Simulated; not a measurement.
Geometry optimisation, DFT PBE, scalar-relativistic, plane waves, PAW.

The input (input.yaml):

```yaml
crystal:
  lattice:
    - [8.591347, 0.0, 0.0]
    - [4.295674, 7.440325, 0.0]
    - [0.0, 0.0, 15.676537]
  atoms:
    - { symbol: Al, position: [0.1111111, 0.1111111, 0.0637896] }
    - { symbol: Al, position: [0.4444444, 0.1111111, 0.0637896] }
    - { symbol: Al, position: [0.7777778, 0.1111111, 0.0637896] }
    - { symbol: Al, position: [0.1111111, 0.4444444, 0.0637896] }
    - { symbol: Al, position: [0.4444444, 0.4444444, 0.0637896] }
    - { symbol: Al, position: [0.7777778, 0.4444444, 0.0637896] }
    - { symbol: Al, position: [0.1111111, 0.7777778, 0.0637896] }
    - { symbol: Al, position: [0.4444444, 0.7777778, 0.0637896] }
    - { symbol: Al, position: [0.7777778, 0.7777778, 0.0637896] }
    - { symbol: Al, position: [-0.1111111, 0.2222222, 0.2129468] }
    - { symbol: Al, position: [0.2222222, 0.2222222, 0.2129468] }
    - { symbol: Al, position: [0.5555556, 0.2222222, 0.2129468] }
    - { symbol: Al, position: [-0.1111111, 0.5555556, 0.2129468] }
    - { symbol: Al, position: [0.2222222, 0.5555556, 0.2129468] }
    - { symbol: Al, position: [0.5555556, 0.5555556, 0.2129468] }
    - { symbol: Al, position: [-0.1111111, 0.8888889, 0.2129468] }
    - { symbol: Al, position: [0.2222222, 0.8888889, 0.2129468] }
    - { symbol: Al, position: [0.5555556, 0.8888889, 0.2129468] }
    - { symbol: Al, position: [0.0, 0.0, 0.362104] }
    - { symbol: Al, position: [0.3333333, 0.0, 0.362104] }
    - { symbol: Al, position: [0.6666667, 0.0, 0.362104] }
    - { symbol: Al, position: [0.0, 0.3333333, 0.362104] }
    - { symbol: Al, position: [0.3333333, 0.3333333, 0.362104] }
    - { symbol: Al, position: [0.6666667, 0.3333333, 0.362104] }
    - { symbol: Al, position: [0.0, 0.6666667, 0.362104] }
    - { symbol: Al, position: [0.3333333, 0.6666667, 0.362104] }
    - { symbol: Al, position: [0.6666667, 0.6666667, 0.362104] }
    - { symbol: C, position: [0.0046451, 0.4901375, 0.4571505] }
    - { symbol: H, position: [0.0019235, 0.6113632, 0.4801148] }
    - { symbol: H, position: [-0.1135762, 0.4866972, 0.4801148] }
    - { symbol: H, position: [0.1256144, 0.3711751, 0.4801148] }
basis:
  ecutwfc: 420.0
kpoints:
  mp_grid: { grid: [3, 3, 1] }
hamiltonian:
  xc: pbe
scf:
  occupations: { method: fermi_dirac, width: 0.1 }
  lower_state_search: "off"
relax:
  f_tol: 0.03
  max_steps: 60
  adjacent_minimum: "off"
  constraints: [{ sites: [0, 1, 2, 3, 4, 5, 6, 7, 8] }]
```

Command:

```bash
$ dft run input.yaml --threads 2 --pin off --max-ram 5120MiB --backend cpu --events-out ev --progress --plain --runs-dir out
```

Where does it end, and by what steps?

The forces met the threshold. The force dipped under the threshold on the way, but the program's further checks kept it going. Limits of this set-up: coarse k mesh, thin slab, slab without dipole correction. After 27 steps the energy has fallen by 1.551 eV; H30 moved furthest, 2.22 Å. Parted: Al25–C28.

| step | energy less start (eV) | largest force component (eV/Å) | accepted |
| --- | --- | --- | --- |
| 0 | 0.0000 | 1.203 | yes |
| 1 | -0.5377 | 0.604 | yes |
| 2 | -0.7325 | 0.537 | yes |
| 3 | -0.8203 | 0.247 | yes |
| 4 | -0.9033 | 0.240 | yes |
| 5 | -1.0152 | 0.432 | yes |
| 6 | -1.1526 | 0.564 | yes |
| 7 | -1.3090 | 0.238 | yes |
| 8 | -1.3901 | 0.152 | yes |
| 9 | -1.4503 | 0.120 | yes |
| 10 | -1.4919 | 0.071 | yes |
| 11 | -1.5205 | 0.054 | yes |
| 12 | -1.5369 | 0.119 | yes |
| 13 | -1.5446 | 0.136 | yes |
| 14 | -1.5451 | 0.168 | yes |
| 15 | -1.5484 | 0.099 | yes |
| 16 | -1.5493 | 0.015 | yes |
| 17 | -1.5493 | 0.015 | yes |
| 18 | -1.5498 | 0.030 | yes |
| 19 | -1.5472 | 0.257 | no |
| 20 | -1.5501 | 0.037 | yes |
| 21 | -1.5505 | 0.051 | yes |
| 22 | -1.5507 | 0.065 | yes |
| 23 | -1.5510 | 0.033 | yes |
| 24 | -1.5512 | 0.018 | yes |
| 25 | -1.5513 | 0.040 | yes |
| 26 | -1.5514 | 0.034 | yes |
| 27 | -1.5515 | 0.006 | yes |

```xyz
31
Lattice="8.5913 0.0000 0.0000 4.2957 7.4403 0.0000 0.0000 0.0000 15.6765" Properties=species:S:1:pos:R:3
Al 1.432 0.827 1.000
Al 4.296 0.827 1.000
Al 7.159 0.827 1.000
Al 2.864 3.307 1.000
Al 5.728 3.307 1.000
Al 8.591 3.307 1.000
Al 4.296 5.787 1.000
Al 7.159 5.787 1.000
Al 10.023 5.787 1.000
Al 0.017 1.664 3.404
Al 2.847 1.663 3.404
Al 5.727 1.639 3.400
Al 1.432 4.114 3.404
Al 4.284 4.127 3.392
Al 7.171 4.127 3.392
Al 2.852 6.621 3.400
Al 5.728 6.628 3.392
Al 8.604 6.621 3.400
Al 0.016 0.019 5.764
Al 2.849 0.018 5.763
Al 5.728 0.001 5.783
Al 1.432 2.481 6.532
Al 4.272 2.485 5.763
Al 7.182 2.485 5.763
Al 2.857 4.939 5.763
Al 5.728 4.961 5.764
Al 8.600 4.938 5.763
C 1.433 2.482 8.539
H 1.468 3.510 8.929
H 0.526 1.999 8.930
H 2.305 1.939 8.930
```

Whether the end is a true minimum wasn't checked by a vibrational analysis.

The run took 110 s on 2 threads of AMD EPYC 9R45 96-Core Processor (Zen 5), with other jobs on the host, peak memory 1.4 GiB.
